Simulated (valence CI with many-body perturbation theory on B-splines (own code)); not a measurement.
## Energy levels of Mc⁷⁵⁺

Computed by configuration interaction combined with many-body perturbation theory (CI+MBPT): four valence electrons over a frozen Dirac-Fock core [Kr], radial functions for each j: 7 s, 7 p, 8 d, 6 f, 4 g, 1 h, with the one-electron correlation potential Σ1 (screened to all orders), the two-electron term Σ2, the three-electron term Σ3, Breit, model QED; selected single and double excitations, second order for the rest (own B-spline code, finite nucleus).

No measured spectrum was set against this ion. As an estimate, large intervals hold to a few tenths of a per cent, small ones and those within an open d or f shell to about a per cent. The list stops below the first excitations out of the core. Only levels of the ground parity were solved; by the run's estimate the other parity begins above the list, which can be wrong where configurations are misplaced. The start configuration was taken from a lighter ion of the sequence.

Levels 1 to 5 of 5, with energies above the lowest level, (4d3/2^4) J=0. "Leading %" is the weight of the configuration and term that name the level; weights of strongly mixed levels are sums over their largest components and can fall short. In the jj column 3d3/2^4 stands for four electrons in 3d with j = 3/2. Lifetimes count E1, E2, E3, M1 and M2 decay at the calculated energies, and are blank where another channel may lead or the interval is too uncertain; long ones can be off by a factor of two.

```csv
No.,Configuration,Term,J,E (eV),Leading %,Lifetime,Leading jj,g
1,4d4,3P,0,0.00,62,,4d3/2^4 (100 %),
2,4d4,5D,1,174.14,51,16.3 ns,4d3/2^3 4d5/2 (100 %),1.488
3,4d4,1G,4,183.10,28,,4d3/2^3 4d5/2 (100 %),1.041
4,4d4,1D,2,186.26,22,5.42 μs,4d3/2^3 4d5/2 (100 %),1.157
5,4d4,3F,3,188.21,33,,4d3/2^3 4d5/2 (100 %),1.077
```

The ionisation energy to 4d3 2D_3/2 of the next ion comes out as 6034.7 eV. All 5 levels together are meant to be complete up to 263.82 eV.

Time and hardware: the run behind this took 58 s (wall time) on one thread of Arm Neoverse N1. The host was shared with other jobs, which can slow a run.
